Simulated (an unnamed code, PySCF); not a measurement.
System: 3,4-difluoro-2H-oxete, C₃H₂F₂O, charge 0, multiplicity 1. 
Geometry from a B3LYP-D3(BJ)/def2-TZVP (unnamed code) optimisation:
SMILES: FC1=C(F)OC1
```xyz
8

F      0.3162     1.9561     0.2651
C     -0.1072     0.7109     0.0928
C      0.4181    -0.4980    -0.0596
F      1.5755    -1.0970    -0.1210
O     -0.7465    -1.2218    -0.1743
C     -1.4652     0.0739    -0.0133
H     -2.0781     0.0420     0.8852
H     -2.0498     0.2804    -0.9075
```

Quantity: atomisation energy (electronic, to ground-state atoms), in kcal/mol. Valence correlation only, unless marked. UHF or UKS for open shells. No spin-orbit coupling. No relativistic terms. The coupled-cluster limit lacks core correlation, which all-electron functionals hold. CBS(X,Y): correlation extrapolated as X^-3; Hartree-Fock from the larger set. The bracket is a focal-point correction in the basis named.

```
level                       program  atomisation energy (kcal/mol)
-------------------  --------------  -----------------------------
HF/aug-cc-pVDZ              unnamed                          519.9
HF/cc-pVTZ                  unnamed                          532.4
PBE-D4/def2-TZVPD   unnamed + dftd4                          858.2
TPSSh/def2-TZVPD              PySCF                          805.8
r2SCANh/def2-TZVPD          unnamed                          805.8
r2SCAN0/def2-TZVPD          unnamed                          789.5
HSE06-D4/def2-TZVPD  unnamed + dftd4                          824.1
```

**Question.** Estimate the value at RI-MP2/CBS(aug-cc-pVTZ,aug-cc-pVQZ)+[CCSD(T)-MP2]/aug-cc-pVTZ as computed with the unnamed code.

**Answer.** 809.2 kcal/mol
